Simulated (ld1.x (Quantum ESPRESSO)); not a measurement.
# Pseudopotential generation for N (Z = 7): ultrasoft, PBE, scalar-relativistic.

* Element: N
* Generator: ld1.x (Quantum ESPRESSO) 7.5
* Type: ultrasoft
* Functional: PBE
* Relativity: scalar-relativistic
* Frozen core: [He]
* Valence charge: 5
* Reference configuration: 2s2 2p2.75 (charge +0.25)
* Partial waves: 2s (bound): rcut 1.00, rcutus 1.15 bohr; 2s channel at 2 Ry: rcut 1.00, rcutus 1.15 bohr; 2p (bound): rcut 2.05, rcutus 2.45 bohr; 2p channel at -0.2 Ry: rcut 2.05, rcutus 2.45 bohr; 3d channel at 0.45 Ry: rcut 1.45, rcutus 1.90 bohr; 3d channel at 2.1 Ry: rcut 1.45, rcutus 1.90 bohr
* Local potential: all-electron potential smoothed inside 1.05 bohr (lloc = -1)
* Core correction: Bessel-smoothed model core inside 1.05 bohr
* Augmentation charge: PSQ, radius 0.85 bohr

All-electron outer shells of the reference configuration (PBE, scalar-relativistic, ld1.x):

| shell | level (eV) | outermost node (bohr) | outermost maximum (bohr) |
| --- | --- | --- | --- |
| 1s | -388.43 | – | 0.15 |
| 2s | -21.74 | 0.32 | 1.00 |
| 2p | -10.15 | – | 0.96 |

Problem. Estimate the cutoffs (Ry, on a coarse ladder) from which the occupation-weighted sum of valence levels, in a spherical-Bessel basis at the reference potential, stays within 10 and 1 mRy of its value at 400 Ry.

Solution. 12 Ry and 21 Ry.

Problem. What does a ghost test show?

Solution. No extra level below or beside the all-electron valence levels (s, p, d, f tested). The logarithmic derivative shows an extra or strongly shifted pseudo pole above the reference energy (p near 0.77 Ry).

Problem. Is the overlap operator S = 1 + Σ q|β⟩⟨β| positive definite (Bessel basis up to 400 Ry)?

Solution. Yes: its lowest eigenvalue is 0.07 (p channel).

Problem. Which valence shell sets the plane-wave cutoff?

Solution. 2s: its level needs 18 Ry to come within 1 mRy, against 12 Ry for 2p.

Problem. Tests: 2s2 2p3; 2s2 2p2; 2s2 2p1; 2s2 2p0; 2s2 2p2.5; 2s2 2p3.3; 2s1 2p4. Which has the largest error in its energy relative to the reference configuration, and how large is it?

Solution. 2s2 2p0, with +167 meV (all-electron minus pseudo) on +87.38 eV.

Timing: the calculation behind this took 1.7 s on one thread (processor not recorded).
